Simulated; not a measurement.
One change: `NCCO[SiH3]` becomes `[SiH3]O[CH2][AlH][Cl]`.

PBE0-D4/def2-TZVP geometries, multiplicity 1. Each molecule was computed in one conformer, which needn't be the lowest.

```tsv
property	`NCCO[SiH3]`
HOMO energy (PBE/def2-TZVPP) / eV	-5.42
HOMO–LUMO gap (PBE0/def2-TZVPP) / eV	7.21
HOMO–LUMO gap (ωB97M-V/def2-TZVPP) / eV	11.27
HOMO–LUMO gap (B3LYP/def2-TZVPP) / eV	6.75
LUMO energy (PBE/def2-TZVPP) / eV	-0.57
size of the dipole moment (ωB97M-V/def2-TZVPP) / D	1.08
```

(1) What does the change do to each property? (Best estimate.)

Results:

(1) The program gave:
| property | `[SiH3]O[CH2][AlH][Cl]` | shift |
| --- | --- | --- |
| HOMO energy (PBE/def2-TZVPP) / eV | -6.27 | -0.85 |
| HOMO–LUMO gap (PBE0/def2-TZVPP) / eV | 6.37 | -0.84 |
| HOMO–LUMO gap (ωB97M-V/def2-TZVPP) / eV | 10.40 | -0.87 |
| HOMO–LUMO gap (B3LYP/def2-TZVPP) / eV | 6.00 | -0.75 |
| LUMO energy (PBE/def2-TZVPP) / eV | -2.06 | -1.49 |
| size of the dipole moment (ωB97M-V/def2-TZVPP) / D | 1.96 | 0.88 |

With PBE0 the HOMO falls by 0.68 eV and the LUMO falls by 1.52 eV, so the gap narrows by about 0.84 eV. PBE moves the HOMO by -0.85 eV and ωB97M-V by -0.49 eV. Dipoles are sizes alone; their direction can turn.

Positive LUMOs are unbound, so they and the gaps depend on the basis.

B3LYP here is the variant with VWN-RPA as its local correlation; programs differ in this.

Wall-clock times of runs on species here (11 to 14 atoms): PBE0-D4/def2-TZVPP single point (2 runs), 3.3 to 3.5 s each; B97M-V/def2-TZVPP single point, 9 s; wB97M-V/def2-TZVPP single point (2 runs), 12 s each; PBE0-D4/def2-TZVP relaxation (2 runs), 42 to 45 s each; PBE0-D4/def2-TZVP vibrational analysis, 3.8 min. They ran on 4 threads of Arm Neoverse V2 or Intel Xeon Platinum 8259CL. The hosts were shared with other jobs. The program was a development build.
